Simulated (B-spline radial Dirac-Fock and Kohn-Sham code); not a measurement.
Bk¹²⁺: scattering cross sections and density moments

System: berkelium as Bk¹²⁺, 1s2 2s2 2p6 3s2 3p6 3d10 4s2 4p6 4d10 4f14 5s2 5p6 5d10 5f3 6s2 6p2.

The run's input, task.json:

```json
{"items": [{
  "Z": 97,
  "q": 12,
  "cfg": [[1, 0, 2], [2, 0, 2], [2, 1, 6], [3, 0, 2], [3, 1, 6], [3, 2, 10], [4, 0, 2], [4, 1, 6], [4, 2, 10], [4, 3, 14], [5, 0, 2], [5, 1, 6], [5, 2, 10], [5, 3, 3], [6, 0, 2], [6, 1, 2]],
  "A": 247,
  "rrms": 5.8153,
  "do": ["scatter"],
  "s": [0.0, 0.04, 0.06, 0.07, 0.08, 0.1, 0.13, 0.16, 0.2, 0.24, 0.3, 0.37, 0.46, 0.57, 0.7, 0.86, 1.06, 1.31, 1.62, 2.0, 2.47, 3.05, 3.77],
  "pz": [0, 0.1, 0.2, 0.3, 0.4, 0.5, 0.6, 0.8, 1.0, 1.2, 1.4, 1.6, 1.8, 2.0, 2.5, 3.0, 4.0, 5.0, 7.0, 10.0, 15.0, 20.0, 30.0, 40.0, 60.0, 100.0],
  "hv_scatter": [1000, 8047.8, 10000, 17479.3, 30000, 200000, 500000, 1000000]
}]}
```

Run with: `python xray_run.py task.json out`

These are calculated numbers from a radial atomic solver; the model is Dirac-Fock orbitals of the configuration average with a finite nucleus.

| Quantity | Value |
| --- | --- |
| Sum of ⟨r⟩ | 33.82 bohr |
| Sum of ⟨r²⟩ | 24.75 bohr² |
| Sum of ⟨1/r⟩ | 859.93 per bohr |
| Langevin diamagnetic susceptibility | -19.6 × 10⁻⁶ cm³/mol |
| Lamb shielding (α²/3)Σ⟨1/r⟩ | 15260 ppm |

Coherent scattering is the Thomson cross section weighted by f₀², without anomalous dispersion; incoherent scattering is Klein-Nishina weighted by S. The Lamb formula is the non-relativistic shielding expression. Electron correlation is left out.

| hν (keV) | coherent (b) | incoherent (b) | incoherent per electron (b) |
| --- | --- | --- | --- |
| 1 | 4740 | 0.3709 | 0.00436 |
| 8.0478 | 2780 | 9.482 | 0.112 |
| 10 | 2358 | 11.73 | 0.138 |
| 17.4793 | 1385 | 18.63 | 0.219 |
| 30 | 706.1 | 25.33 | 0.298 |
| 200 | 34.50 | 31.13 | 0.366 |
| 500 | 6.474 | 23.72 | 0.279 |
| 1000 | 1.724 | 17.69 | 0.208 |

Incoherent scattering overtakes coherent scattering between 200 and 500 keV.
